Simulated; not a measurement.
Values are calculated unless marked as measured or tabulated.
Cf II, 97 electrons, occupied as [Rn] 5f10 7s1. Code: a radial shooting solver on a logarithmic mesh with Libxc functionals. Model: scalar-relativistic Kohn-Sham, BLYP, spin-unpolarised, spherical densities, point nucleus.

Normalised radial functions P(r) = r R(r), r in bohr:

| r | 5p |
|---|---|
| 0.0008282 | 0.0054 |
| 0.001131 | 0.0088 |
| 0.001558 | 0.0145 |
| 0.002146 | 0.0238 |
| 0.002955 | 0.0389 |
| 0.004037 | 0.0622 |
| 0.005559 | 0.0990 |
| 0.007656 | 0.1536 |
| 0.01054 | 0.2291 |
| 0.0144 | 0.3192 |
| 0.01984 | 0.4083 |
| 0.02732 | 0.4457 |
| 0.03762 | 0.3540 |
| 0.05139 | 0.0790 |
| 0.07077 | -0.3390 |
| 0.09746 | -0.6108 |
| 0.1342 | -0.3441 |
| 0.1834 | 0.4082 |
| 0.2525 | 0.8721 |
| 0.3477 | 0.2120 |
| 0.4789 | -1.0276 |
| 0.6542 | -1.4776 |
| 0.901 | -0.9353 |
| 1.241 | -0.3018 |
| 1.709 | -0.0476 |
| 2.334 | -0.0034 |
| 3.215 | -0.0001 |
| 4.427 | 0.0000 |
| 6.097 | 0.0000 |
| 8.329 | 0.0000 |
| 11.47 | 0.0000 |

5p: eigenvalue -268.61 eV, 3 radial nodes at r = 0.0548, 0.157, 0.368 bohr, <r> = 0.667 bohr, 90 % of the charge inside 0.947 bohr.

Cost: the run behind this took 0.27 s (wall time) on one thread (processor not recorded).
